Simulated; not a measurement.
Correlation energies from several functionals, in hartree. Species: Mn [Ar] 3d5 4s2; C5+ 1s1; Mt4+ [Rn] 5f14 6d5; Pb4+ [Xe] 4f14 5d10; Al+ [Ne] 3s2. Method: non-relativistic Kohn-Sham, PBE, spin-polarised, spherical densities, point nucleus; computed with a radial shooting solver on a logarithmic mesh with Libxc functionals. Every spin shell is full or empty, so the densities are truly spherical. Functionals are evaluated on that one density, not self-consistently.

| functional | Mn | C5+ | Mt4+ | Pb4+ | Al+ |
|---|---|---|---|---|---|
| PW92 | -2.0527 | -0.042930 | -11.601 | -8.3682 | -0.93079 |
| Chachiyo | -2.0124 | -0.042494 | -11.485 | -8.2801 | -0.91346 |
| PBEsol | -1.2050 | -0.0087103 | -7.7940 | -5.5060 | -0.50049 |
| P86 | -1.1917 | 0.0028668 | -7.8343 | -5.5260 | -0.48060 |
| PW91 | -1.1376 | -0.0085345 | -7.5027 | -5.2879 | -0.46600 |
| AM05 | -1.8799 | -0.037465 | -11.013 | -7.8958 | -0.83760 |
| OP (B88) | -1.0370 | 0 | -5.8282 | -4.2623 | -0.46347 |
| TPSS | -1.0469 | 0 | -7.0079 | -4.9253 | -0.42738 |
| revTPSS | -1.0688 | 0 | -7.0517 | -4.9620 | -0.44018 |
| r2SCAN | -1.0664 | 0 | -7.0526 | -4.9430 | -0.42958 |
| B95 | -1.2340 | 0 | -8.8045 | -6.1382 | -0.49518 |
| Tao-Mo | -0.98264 | 0 | -6.8931 | -4.8203 | -0.38282 |

Timing: 5 timed runs behind this needed 0.14 to 0.71 s of wall time each (median 0.37 s), on one thread (processor not recorded).
